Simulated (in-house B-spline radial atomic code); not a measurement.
Inner levels of mendelevium as electrons are removed. A shift is the extra binding of the orbital against the neutral atom ([Rn] 5f13 7s2). Computed with a radial B-spline atomic code at the basis-set limit: non-relativistic Hartree-Fock, average of the configuration, point nuclei.

This level leaves out relativity, spin-orbit splitting included, which matters for heavy ions.

```tsv
ion	configuration	shift of 2p (eV)	shift of 3d (eV)	shift of 3s (eV)	radius of 2p (bohr)	radius of 3d (bohr)	radius of 3s (bohr)	Σ<r²> (bohr²)	change of density at nucleus (bohr⁻³)
Md50+	[Kr] 4d10 4f5	2301.45	2259.62	2237.37	0.052574	0.12481	0.1528	2.5951	-459.32
Md51+	[Kr] 4d10 4f4	2403.77	2360.08	2336.29	0.052576	0.1247	0.15268	2.4924	-376.82
Md52+	[Kr] 4d10 4f3	2507.51	2461.82	2436.37	0.052577	0.12459	0.15256	2.3924	-292.44
Md53+	[Kr] 4d10 4f2	2612.67	2564.82	2537.63	0.052579	0.12447	0.15244	2.2951	-206.15
Md54+	[Kr] 4d10 4f1	2719.24	2669.07	2640.04	0.05258	0.12436	0.15232	2.2005	-117.98
Md55+	[Kr] 4d10	2827.23	2774.57	2743.6	0.052582	0.12423	0.15219	2.1083	-27.9
Md56+	[Kr] 4d9	2936.94	2874.76	2840.63	0.052573	0.12424	0.15205	2.0025	78.964
Md57+	[Kr] 4d8	3047.72	2975.83	2938.44	0.052565	0.12411	0.15191	1.8986	187.46
Md58+	[Kr] 4d7	3159.58	3077.76	3037.02	0.052556	0.12398	0.15177	1.7966	297.57
Md59+	[Kr] 4d6	3272.5	3180.54	3136.37	0.052548	0.12385	0.15162	1.6964	409.3
Md60+	[Kr] 4d5	?	?	?	?	?	?	?	?
Md61+	[Kr] 4d4	3501.57	3388.67	3337.36	0.052529	0.12358	0.15133	1.5013	637.61
Md62+	[Kr] 4d3	3617.7	3494.02	3439	0.05252	0.12344	0.15117	1.4063	754.17
Md63+	[Kr] 4d2	3734.9	3600.21	3541.41	0.05251	0.1233	0.15102	1.3131	872.38
Md64+	[Kr] 4d1	3853.16	3707.26	3644.57	0.052501	0.12315	0.15086	1.2214	992.19
Md65+	[Ar] 3d10 4s2 4p6	?	?	?	?	?	?	?	?
Md66+	[Ar] 3d10 4s2 4p5	?	?	?	?	?	?	?	?
Md67+	[Ar] 3d10 4s2 4p4	4202.71	4023.6	3948.93	0.052473	0.12275	0.15044	0.94032	1369.63
Md68+	[Ar] 3d10 4s2 4p3	4319.05	4128.79	4050.03	0.052463	0.12263	0.1503	0.84673	1499.79
Md69+	[Ar] 3d10 4s2 4p2	4436.2	4234.63	4151.7	0.052453	0.1225	0.15016	0.75438	1631.42
Md70+	[Ar] 3d10 4s2 4p1	4554.17	4341.12	4253.96	0.052443	0.12237	0.15002	0.66327	1764.48
Md71+	[Ar] 3d10 4s2	4672.96	4448.24	4356.79	0.052433	0.12224	0.14988	0.57337	1899.02
```

Fill in the row of Md60+.

shift of 2p (eV): 3386.5; shift of 3d (eV): 3284.18; shift of 3s (eV): 3236.48; radius of 2p (bohr): 0.052539; radius of 3d (bohr): 0.12371; radius of 3s (bohr): 0.15147; Σ<r²> (bohr²): 1.598; change of density at nucleus (bohr⁻³): 522.63.

Fill in the row of Md65+.

shift of 2p (eV): 3972.48; shift of 3d (eV): 3815.15; shift of 3s (eV): 3748.48; radius of 2p (bohr): 0.052491; radius of 3d (bohr): 0.12301; radius of 3s (bohr): 0.15071; Σ<r²> (bohr²): 1.1314; change of density at nucleus (bohr⁻³): 1113.63.

Fill in the row of Md66+.

shift of 2p (eV): 4087.19; shift of 3d (eV): 3919.05; shift of 3s (eV): 3848.41; radius of 2p (bohr): 0.052483; radius of 3d (bohr): 0.12288; radius of 3s (bohr): 0.15057; Σ<r²> (bohr²): 1.0352; change of density at nucleus (bohr⁻³): 1240.9.

Cost: 23 timed runs behind this took 0.03 to 0.17 s of wall time each (median 0.07 s), on one thread (processor not recorded).
